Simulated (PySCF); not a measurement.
Point-charge models of `CC[P@](C)(=O)CCOC` against its computed dipole.

Coordinates (GFN2-xTB, Å) and charges (e) from the PBE0/pcSseg-1 density (PySCF):

```
atom       x       y       z  Mulliken      IAO  Hirshfeld  ESP-fitted
  C1  -3.239   0.265   0.903   -0.2779  -0.4190    -0.1175     -0.1981
  C2  -2.256   0.780  -0.135   -0.4797  -0.5084    -0.1146     -0.1058
  P3  -0.556   0.162   0.244   +0.8270  +1.5220    +0.4379     +1.0386
  C4  -0.642  -1.652   0.007   -0.4749  -0.6891    -0.1668     -0.7121
  O5  -0.081   0.576   1.570   -0.6217  -0.9395    -0.4039     -0.6749
  C6   0.447   0.858  -1.151   -0.4483  -0.5168    -0.1200     -0.6279
  C7   1.888   0.829  -0.684   +0.0569  -0.0441    +0.0002     +0.3509
  O8   2.193  -0.516  -0.398   -0.5410  -0.4010    -0.1211     -0.3002
  C9   3.364  -0.670   0.362   -0.0239  -0.2014    -0.0377     -0.2578
 H10  -4.205   0.757   0.806   +0.1236  +0.1447    +0.0429     +0.0684
 H11  -2.846   0.461   1.899   +0.1395  +0.1565    +0.0429     +0.0557
 H12  -3.389  -0.808   0.799   +0.1150  +0.1358    +0.0386     +0.0504
 H13  -2.553   0.495  -1.144   +0.1367  +0.1418    +0.0396     +0.0242
 H14  -2.200   1.871  -0.085   +0.1525  +0.1505    +0.0459     +0.0432
 H15  -1.161  -1.913  -0.910   +0.1321  +0.1526    +0.0461     +0.1712
 H16   0.373  -2.038  -0.016   +0.1761  +0.1816    +0.0444     +0.1996
 H17  -1.162  -2.069   0.867   +0.1541  +0.1642    +0.0517     +0.1917
 H18   0.128   1.883  -1.346   +0.1526  +0.1546    +0.0516     +0.1499
 H19   0.321   0.259  -2.050   +0.1500  +0.1531    +0.0438     +0.1561
 H20   1.978   1.434   0.230   +0.1240  +0.1337    +0.0333     +0.0028
 H21   2.581   1.229  -1.442   +0.1140  +0.1184    +0.0334     +0.0105
 H22   3.261  -0.187   1.340   +0.1078  +0.1345    +0.0426     +0.1259
 H23   4.233  -0.246  -0.157   +0.0886  +0.1203    +0.0365     +0.0902
 H24   3.510  -1.740   0.498   +0.1168  +0.1548    +0.0502     +0.1475
```

Q: Form Σ q r in debye for every column and set it beside the full dipole.

A: The full density gives (-0.19, -0.29, -2.89) D, 2.91 D in size; dipole vectors point from the negative to the positive end.

```csv
scheme,μx,μy,μz,size (D),share of the full size (%),angle to the full dipole (°)
Mulliken,0.02,-0.21,-2.13,2.14,73,4
IAO,-0.35,-0.18,-3.76,3.78,130,3
Hirshfeld,0.00,-0.42,-2.26,2.30,79,6
ESP-fitted,-0.19,-0.31,-2.88,2.90,99,0
```

Q: Which set comes closest?

A: Length of the difference vector: ESP-fitted 0.03 D, Hirshfeld 0.68 D, Mulliken 0.80 D, IAO 0.89 D. Closest: ESP-fitted. 

Q: What is left for the Hirshfeld atoms' own dipoles?

A: The Hirshfeld atoms' densities add up to the full density, so μ = Σ q r + Σ (atomic dipoles). The atomic dipoles sum to (-0.19, -0.29, -2.89) − (0.00, -0.42, -2.26) = (-0.19, 0.13, -0.63) D, 0.68 D in size.

Q: With the origin at the mean of the coordinates, (0.000, 0.001, 0.000) Å, which are the largest single terms, by size, of the ESP-fitted dipole along the direction of the full one?

A: O5 +5.22, C6 -3.10, H19 +1.49, P3 -1.11, H15 +0.96 D; all 24 atoms together +2.90 D. The single terms depend on the origin, their sum doesn't.

Q: Give the size of the full dipole in other units.

A: 2.91 D = 1.147 au = 0.607 e·Å = 9.72 × 10⁻³⁰ C·m.

Isolated species at its GFN2-xTB geometry (one conformer only).

Conformer computed: `[CH3:1][CH2:2][P@:3]([CH3:4])(=[O:5])[CH2:6][CH2:7][O:8][CH3:9]`: C1–C2–P3–C4 66°, C2–P3–C6–C7 161°, P3–C6–C7–O8 59°, C6–C7–O8–C9 -165°.

The PBE0/pcSseg-1 NMR shielding run behind this (24 atoms in its input) needed 51 s on one thread of Arm Neoverse V1, with a peak memory of 1.2 GiB. The host was shared with other jobs.
